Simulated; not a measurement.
Neutral titanium, 22 electrons, occupied as [Ar] 3d2 4s2.

Calculated with a radial shooting solver on a logarithmic mesh with Libxc functionals: Dirac Kohn-Sham, AM05, spin-unpolarised, spherical densities, point nucleus; open shells fill j = l - 1/2 first.

Energy parts (eV):
part                      energy
total                 -23180.938
kinetic                23396.899
electron-nucleus      -55191.621
Hartree                 9707.954
exchange-correlation   -1094.171

Orbitals (lengths in bohr, moments of r in powers of bohr; <r^-3> diverges for s and p1/2; r(90%) holds 90 % of the orbital's charge):
| orbital | occ. | eigenvalue (eV) | r(90%) | <r^-3> | <r^4> | <r^2> |
|---|---|---|---|---|---|---|
| 1s1/2 | 2 | -4856.260 | 0.124 | - | 0.0001098 | 0.006533 |
| 2s1/2 | 2 | -535.4939 | 0.506 | - | 0.02768 | 0.1253 |
| 2p1/2 | 2 | -447.4139 | 0.475 | - | 0.02182 | 0.1027 |
| 2p3/2 | 4 | -441.6598 | 0.479 | 259.5 | 0.02251 | 0.1045 |
| 3s1/2 | 2 | -62.3072 | 1.51 | - | 2.243 | 1.174 |
| 3p1/2 | 2 | -39.1507 | 1.67 | - | 3.368 | 1.380 |
| 3p3/2 | 4 | -38.4909 | 1.68 | 29.94 | 3.474 | 1.401 |
| 3d3/2 | 2 | -4.2781 | 2.88 | 1.950 | 37.54 | 3.535 |
| 3d5/2 | 0 | -4.2317 | 2.90 | 1.925 | 38.23 | 3.565 |
| 4s1/2 | 2 | -4.4123 | 5.30 | - | 338.6 | 14.22 |

The highest occupied level is 3d3/2 at -4.278 eV. The density falls to 0.001 e/bohr^3 at r = 4.84 bohr.

The run behind this took 0.1 s on one thread (processor not recorded).
